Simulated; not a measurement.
Isolated molecules relaxed with PBE0-D4/def2-TZVP; ΔE leaves out vibrations. CCSD(T)/CBS is the MP2 limit (def2-TZVPP, def2-QZVPP) plus CCSD(T) − MP2 in def2-TZVPP, frozen cores. DFT in def2-TZVPP. HSE06 is defined as in plane-wave codes. Scalar relativity is left out up to krypton. One conformer a species, not always the lowest.

Reaction (formal exchange of groups at a Zn–N bond): `C[SiH2][NH][ZnH]` + `FC[SiH3]` → `FC[SiH2][ZnH]` + `C[SiH2]N`

```tsv
level	ΔE (kJ/mol)	difference from CCSD(T)/CBS
B97M-V	12.5	-9.5
ωB97M-V	14.6	-7.4
PBE0	4.7	-17.3
r2SCANh	15.8	-6.2
HSE06	4.8	-17.2
RPA@PBE/def2-TZVPP	28.0	6.0
MP2/def2-SVP	31.9	9.9
SCS-MP2/def2-TZVPP	31.6	9.6
HF/CBS(def2)	20.9	-1.1
MP2/CBS(def2)	29.8	7.8
CCSD(T)/CBS	22.0	0
```

Largest T1 diagnostic among the species: 0.014.

At CCSD(T), def2-SVP lies +3.5 kJ/mol from the extrapolated value and def2-TZVPP +2.4 kJ/mol. In def2-TZVPP, CCSD(T) changes the Hartree–Fock value by +6.4 kJ/mol (the triples alone add +1.2 kJ/mol) and MP2 changes it by +14.2 kJ/mol. From BLYP to BHLYP (50 % exact exchange), in def2-TZVPP and without D4, ΔE moves by +4.1 kJ/mol.

CCSD(T)/CBS has its own doubt, a few kJ/mol, so smaller differences from it don't rank the levels.

Wall times of runs on species here (8 to 11 atoms): CCSD(T)/def2-SVP single point (2 runs), 1.2 to 2 s each on 2 threads; PBE0-D4/def2-TZVP vibrational analysis (4 runs), 55 s to 2.6 min each on 2 to 4 threads. They ran on Arm Neoverse V2 or Intel Xeon Platinum 8488C (where recorded). Some hosts were shared with other jobs. The program was a development build.
